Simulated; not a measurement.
Input (PBE0/6-31G*):

Input:
```yaml
crystal:
  periodic: [false, false, false]
  atoms:
    - {symbol: Al, position_ang: [0.94667955, -0.76101711, -0.72915767]}
    - {symbol: O, position_ang: [2.13011332, 0.02149226, -1.54771007]}
    - {symbol: Br, position_ang: [-0.83850687, 0.27775098, 0.62459230]}
basis:
  gaussian:
    orbitals: 6-31G*
hamiltonian:
  xc: {name: PBE0}
total_charge: -1
magnetization: {spin_polarized: true, initial_magnetization: 1}
```

End of the output:

```
integrals: 0.02 GiB planned
621 factors; integrals over basis functions are off by at most 8.5e-4 eV
mean field: 0.35 GiB planned
mean field evaluation 1: about -78668.4805 eV, gradient 2.3e1 eV
mean field evaluation 2: about -78624.6249 eV, gradient 9.6e1 eV
mean field evaluation 4: about -78670.9058 eV, gradient 3.6e0 eV
mean field evaluation 8: about -78670.9575 eV, gradient 6.4e-2 eV
mean field evaluation 16: about -78670.9576 eV, gradient 2.4e-4 eV
mean field -78670.95756660 eV, -2891.1043654824 hartree, gradient 2.8e-5 eV, S^2 0.755418; 0 other end points of the search recorded, 0 dependent functions left out
reference -78670.95759246 eV, -2891.1043664325 hartree; 29, 28 occupied and 40, 41 virtual orbitals, 621 factors
Total energy: -78670.95759246 eV, -2891.1043664325 hartree
```
